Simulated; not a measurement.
Gas-phase electronic energies from the program, PBE0-D4/def2-TZVP geometries. CBS: MP2 limit from def2 TZ/QZ plus the TZ coupled-cluster correction, frozen cores. This one scheme is used for every species. Functionals use def2-TZVPP. Each species was taken in one conformer, which may not be the lowest.

Consider the ligand exchange at a B–C bond: `NB(O)CO` + `NCF` → `NB(O)NCF` + CH₃OH.

| level | ΔE (eV) |
| --- | --- |
| B2PLYP | -0.84 |
| PBE | -0.75 |
| HF/def2-SVP | -0.94 |
| MP2/def2-SVP | -0.93 |
| SCS-MP2/def2-TZVPP | -0.87 |
| CCSD/def2-TZVPP | -0.85 |
| CCSD(T)/def2-TZVPP | -0.84 |
| SCS-MP2/def2-QZVPP | -0.86 |

Task: What does CCSD(T)/CBS give? (An estimate is asked.)

Result: the program gave: -0.83 eV. The listed levels differ from it by -0.01, 0.08, -0.11, -0.10, -0.04, -0.02, -0.01, -0.03 eV.

Largest T1 diagnostic among the species: 0.011.

In def2-TZVPP, CCSD(T) changes the Hartree–Fock value by +0.07 eV (the triples alone add +0.01 eV) and MP2 changes it by +0.04 eV. Leaving LDA and LC-ωPBE aside and taking each functional with its dispersion term where it has one, the values, not all of them listed here, spread over 0.11 eV, from BHLYP-D4 to PBE-D4.

CCSD(T)/CBS has its own doubt, a few kJ/mol and more with outer-core shells, so smaller differences from it don't rank the levels.

Wall times of runs on species here (6 to 12 atoms): PBE-D4/def2-TZVPP single point (4 runs), 1.1 to 2.1 s each on 2 to 4 threads; CCSD(T)/def2-QZVPP single point, 87 s on 2 threads. They ran on Arm Neoverse V2 or Intel Xeon 6975P-C (where recorded). Some hosts were shared, and the program was a development build.
